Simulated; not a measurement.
Reactions of CH₇AlOSSi (`C[O][AlH][S][SiH3]`).

Program: an electronic-structure code. Geometries: PBE0-D4/def2-TZVP. ΔE: electronic, gas phase. CCSD(T)/CBS adds triple-zeta CCSD(T) − MP2 to the extrapolated MP2 energy (def2 sets, frozen cores). This one scheme is used for every species. For Se outer-core shells are correlated without core-valence functions, which leaves a few kJ/mol of doubt a bond. Scalar relativity is left out up to krypton. Each species was taken in one conformer, which may not be the lowest. Close contacts that the SMILES don't draw, and that count in the energies: Cl···Al 2.55 Å in `C[O][AlH][CH2]Cl`; S···Al 2.50 Å in `[AlH2][CH](S)O[SiH3]`; S···Al 2.50 Å in `C[Si](O)([AlH2])S`.

(1) Order these by ΔE at CCSD(T)/CBS, lowest first. (An estimate is asked.)
A. `C[O][AlH][S][SiH3]` → `C[Si](O)([AlH2])S`
B. `C[O][AlH][S][SiH3]` + H₂ → `[AlH2][S][SiH3]` + CH₃OH
C. `C[O][AlH][S][SiH3]` + `NC(O)O` → `OC(O)N[SiH3]` + `C[O][AlH][SH]`
D. `C[O][AlH][S][SiH3]` + H₂Se → `C[O][AlH][SeH]` + `[SiH3]S`
E. `C[O][AlH][S][SiH3]` → `[AlH2][CH](S)O[SiH3]`
F. `C[O][AlH][S][SiH3]` + `O[SiH](F)C[SiH3]` → `[SiH3][CH2][AlH][S][SiH3]` + `CO[SiH](O)F`
G. `C[O][AlH][S][SiH3]` + HCl → `C[O][AlH][Cl]` + `[SiH3]S`
H. `C[O][AlH][S][SiH3]` + `CCCCl` → `C[O][AlH][CH2]Cl` + `CCS[SiH3]`

Largest T1 diagnostic: 0.013, for `[AlH2][CH](S)O[SiH3]`.

Answers

(1) G (-47.1 kJ/mol), D (-2.0 kJ/mol), F (+9.7 kJ/mol), C (+23.2 kJ/mol), A (+52.0 kJ/mol), B (+116.9 kJ/mol), H (+141.8 kJ/mol), E (+264.1 kJ/mol).

Wall times of runs on species here (2 to 14 atoms): PBE0-D4/def2-TZVP relaxation (20 runs), 0.15 to 78 s each; PBE0-D4/def2-TZVP vibrational analysis (15 runs), 0.15 s to 6.6 min each. They ran on 2 to 4 threads of various AMD EPYC, Arm Neoverse and Intel Xeon processors (where recorded). Some hosts were shared, so the times are rough. The program was a development build.
